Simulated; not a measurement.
The cluster Ti3C3. Charge 0, multiplicity 1. Geometry PBE0-D4/def2-SVP.

```xyz
6

Ti   -0.1142   -0.6748   -0.9367
Ti   -0.1134    0.9643    1.4826
Ti    1.6041   -0.6152    1.2972
C    -1.1675    1.0292   -0.1864
C     1.3981   -1.4004   -0.3112
C    -1.6071    0.6970   -1.3455
```

The restricted singlet is unstable towards broken spin symmetry at other levels; at PBE-D4/def2-TZVP, r2SCAN-D4/def2-TZVP, PBE0-D4/def2-TZVP, BHLYP-D4/def2-TZVP this wasn't settled. No other spin state of charge 0 was run. The geometry of the singlet was relaxed on an unsound state (restricted singlet, unstable towards broken spin symmetry at other levels and untested here). Another isomer (quintet) lies 2.57 eV lower at PBE0-D4/def2-TZVP; other spin states weren't run for this one.

Q: Estimate the orbital energies around the gap (eV) with PBE-D4/def2-TZVP, r2SCAN-D4/def2-TZVP, PBE0-D4/def2-TZVP, BHLYP-D4/def2-TZVP.

A: 
```tsv
orbital	PBE-D4/def2-TZVP	r2SCAN-D4/def2-TZVP	PBE0-D4/def2-TZVP	BHLYP-D4/def2-TZVP
HOMO−5	-5.62	-5.74	-6.51	-7.43
HOMO−4	-5.38	-5.53	-6.41	-7.32
HOMO−3	-5.10	-5.27	-6.17	-7.18
HOMO−2	-4.52	-4.59	-5.39	-6.32
HOMO−1	-4.23	-4.38	-5.16	-6.27
HOMO	-4.04	-4.11	-4.83	-5.54
LUMO	-3.73	-3.50	-2.54	-1.58
LUMO+1	-3.31	-3.14	-2.21	-1.44
LUMO+2	-3.11	-2.98	-2.15	-1.26
LUMO+3	-2.79	-2.60	-1.93	-0.99
LUMO+4	-2.74	-2.54	-1.58	-0.69
LUMO+5	-2.53	-2.30	-1.56	-0.66
```

Wall times with 6 atoms in the input: PBE-D4/def2-TZVP single point, 6.5 s; PBE0-D4/def2-TZVP single point, 11 s; r2SCAN-D4/def2-TZVP single point, 16 s; BHLYP-D4/def2-TZVP single point, 30 s. They ran on 4 threads of Arm Neoverse V1. The times give a sense of scale, and aren't a controlled comparison. The hosts were shared with other jobs. The program was a development build.
